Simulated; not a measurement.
Gd, configuration [Xe] 4f7 5d1 6s2.

Method: Dirac Kohn-Sham, BLYP, spin-unpolarised, spherical densities, finite nucleus; open shells are shared between the two j in proportion to 2j + 1; Fermi nuclear charge, rms radius 5.1569 fm; computed with a radial shooting solver on a logarithmic mesh with Libxc functionals.

Energy parts (eV):
part                      energy
total                 -306945.94
kinetic                334679.86
electron-nucleus      -753964.03
Hartree                119157.65
exchange-correlation    -6819.41

Orbitals (lengths in bohr, moments of r in powers of bohr; <r^-3> diverges for s and p1/2; r(max) is where P^2 peaks):
orbital	occ.	eigenvalue (eV)	<r^2>	<1/r>	r(max)	<r^-3>
1s1/2	2	-50048.09	0.0006549	71.65	0.01392	-
2s1/2	2	-8259.592	0.01022	17.09	0.07917	-
2p1/2	2	-7843.956	0.007416	17.08	0.05980	-
2p3/2	4	-7147.861	0.008650	15.09	0.06563	9906
3s1/2	2	-1830.653	0.06817	6.230	0.2245	-
3p1/2	2	-1650.336	0.06349	6.146	0.2117	-
3p3/2	4	-1507.569	0.07056	5.643	0.2240	2100
3d3/2	4	-1195.800	0.05633	5.521	0.1780	352.7
3d5/2	6	-1164.691	0.05831	5.396	0.1814	313.6
4s1/2	2	-368.3662	0.3451	2.605	0.5159	-
4p1/2	2	-298.1529	0.3630	2.499	0.5202	-
4p3/2	4	-266.3348	0.4018	2.328	0.5463	468.8
4d3/2	4	-150.5892	0.4607	2.110	0.5540	66.89
4d5/2	6	-144.8369	0.4759	2.068	0.5625	58.64
5s1/2	2	-49.4137	2.000	1.002	1.196	-
5p1/2	2	-30.0879	2.547	0.8829	1.302	-
5p3/2	4	-25.7277	2.892	0.8209	1.379	63.18
4f5/2	3	-8.8579	0.9752	1.531	0.5639	8.265
4f7/2	4	-8.1022	1.009	1.512	0.5688	7.961
6s1/2	2	-3.9842	18.12	0.3168	3.354	-
5d3/2	0.4	-2.5414	9.688	0.4805	1.947	3.226
5d5/2	0.6	-2.2759	10.49	0.4633	2.002	2.695
6p1/2	0	-1.3628	35.32	0.2287	4.416	-
6p3/2	0	-1.1307	41.13	0.2118	4.753	3.323

The highest occupied level is 5d5/2 at -2.276 eV. Summed over all electrons, <r^2> = 82.95 bohr^2, which gives a Langevin (diamagnetic) susceptibility term of -65.7 x 10^-6 cm^3/mol. For comparison, the ionisation energy in NIST's Atomic Spectra Database is 6.150 eV (measured). In exact Kohn-Sham theory the highest level is minus the ionisation energy, but local and semilocal functionals leave it too shallow, through self-interaction and a potential that decays too fast; potentials with the right tail come closer. The density falls to 0.001 e/bohr^3 at r = 5.23 bohr.

Beside tabulated values, note that spin-unpolarised runs miss the spin-polarisation part of the exchange energy of open shells.

The run behind this took 0.26 s (wall time) on one thread (processor not recorded).
